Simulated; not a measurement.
Ac LXXVIII, configuration [Ne] 3s2 (the NIST ground configuration). Method: non-relativistic Kohn-Sham, LB94 model potential, spin-polarised, spherical densities, point nucleus; relativity is left out, which matters for an element this heavy; computed with a radial shooting solver on a logarithmic mesh with Libxc functionals.

Normalised radial functions P(r) = r R(r), r in bohr:

r,2s,3s
0.00186,0.8894,0.4678
0.002309,1.0586,0.5566
0.002865,1.2464,0.6550
0.003556,1.4476,0.7601
0.004413,1.6516,0.8661
0.005477,1.8410,0.9632
0.006798,1.9890,1.0368
0.008437,2.0584,1.0661
0.01056,1.9962,1.0213
0.0131,1.7503,0.8740
0.01626,1.2695,0.5963
0.02018,0.5231,0.1739
0.02504,-0.4733,-0.3757
0.03108,-1.6304,-0.9825
0.03858,-2.7711,-1.5090
0.04788,-3.6500,-1.7572
0.05942,-4.0238,-1.5215
0.07375,-3.7645,-0.6956
0.09153,-2.9589,0.5963
0.1136,-1.9063,1.9426
0.1421,-0.9422,2.8019
0.1764,-0.3577,2.7504
0.2189,-0.0959,1.9780
0.2717,-0.0168,1.0245
0.3372,-0.0017,0.3641
0.4185,-0.0001,0.0827
0.5194,0.0000,0.0109

2s: eigenvalue -23077 eV, 1 radial node at r = 0.0227 bohr, <r> = 0.0702 bohr, 90 % of the charge inside 0.107 bohr. 3s: eigenvalue -9819.1 eV, 2 radial nodes at r = 0.0217, 0.0834 bohr, <r> = 0.163 bohr, 90 % of the charge inside 0.235 bohr.

Timing: the calculation behind this needed 0.08 s of wall time on one thread (processor not recorded).
